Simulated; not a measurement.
Problem. All-electron calculation, scalar-relativistic Kohn-Sham, PBEsol, spin-polarised, spherical densities, finite nucleus; open shells are filled with parallel spins first (spin-orbit coupling, left out, can overturn this in heavy ions); Fermi nuclear charge, rms radius of each element as measured or else 0.836 A^(1/3) + 0.57 fm. Program: a radial shooting solver on a logarithmic mesh with Libxc functionals. Each species is in its NIST ground configuration. Rank Rn, Fr, U, At, Ra, Bi, Tl, Po, Pb, Pa, Th, Ac by radius at which the density is 0.001 e/bohr^3 (bohr), largest first.

Solution. Ac 5.54, Ra 5.51, Th 5.45, Pa 5.41, U 5.36, Fr 4.93, Pb 4.73, Bi 4.73, Po 4.71, At 4.64, Tl 4.58, Rn 4.56.

Run times: 24 timed runs behind this needed 0.21 to 0.28 s of wall time each (median 0.24 s), on one thread (processor not recorded).
